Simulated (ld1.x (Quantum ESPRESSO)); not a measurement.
Wu–Cohen ultrasoft dataset for Pt, scalar-relativistic all-electron reference.

ld1.x (Quantum ESPRESSO) 7.5 input, shortened:

```
&input
   title='Pt', zed=78., rel=1, dft='WC', iswitch=3,
   config='[Xe] 4f14 5d9 6s1 6p0'
 /
 &inputp
   pseudotype=3, tm=.true., lloc=-1, rcloc=1.45,
   nlcc=.true., new_core_ps=.true.,
   which_augfun='PSQ', rmatch_augfun_nc=.true.
 /
6
5S  1  0   2.00   0.00  1.25  1.30  0.0
6S  2  0   1.00   0.00  1.25  1.30  0.0
5P  2  1   6.00   0.00  1.55  1.90  0.0
6P  3  1   0.00   0.00  1.55  1.90  0.0
5D  3  2   9.00   0.00  1.65  2.25  0.0
5D  3  2   0.00   2.50  1.65  2.25  0.0
 &test
   configts(1)='5s2 5p6 5d9 6s1 6p0'
 /
```

Does the generator finish with these settings?

No. ld1.x (Quantum ESPRESSO) 7.5 stopped with "chargeps: negative rho": the spherical valence density built from the smooth waves and the augmentation charge turned negative at some radius.

Run time: the calculation behind this lasted 0.19 s of wall time on one thread (processor not recorded).
